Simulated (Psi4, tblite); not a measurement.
Two rigid molecules brought together: C2H6O ··· H6Si2 (SMILES COC and [SiH3][SiH3]). Monomers: optimised at B3LYP-D3(BJ) (def2-TZVP), held rigid. Orientation: lowest of the rigid-body minima from ten starts at GFN2-xTB. The monomers approach along the line of their centres of mass (distance R); nothing else relaxes. The table gives interaction energies.

```
R / Å       A       B
-----  ------  ------
2.81    10.77   23.09
3.03    -6.14    2.10
3.24   -11.93   -7.15
3.43   -12.96  -10.35
3.61   -12.34  -10.92
3.84   -10.67   -9.95
4.17    -8.01   -7.55
4.42    -6.30   -5.83
4.92    -3.83   -3.33
5.67    -1.82   -1.46
6.65    -0.74   -0.57
7.93    -0.28   -0.21
```

Energies in kJ/mol.

Match the curves with the methods GFN2-xTB in tblite; SAPT0/jun-cc-pVDZ, frozen core run with Psi4.

A is GFN2-xTB; B is SAPT0/jun-cc-pVDZ.
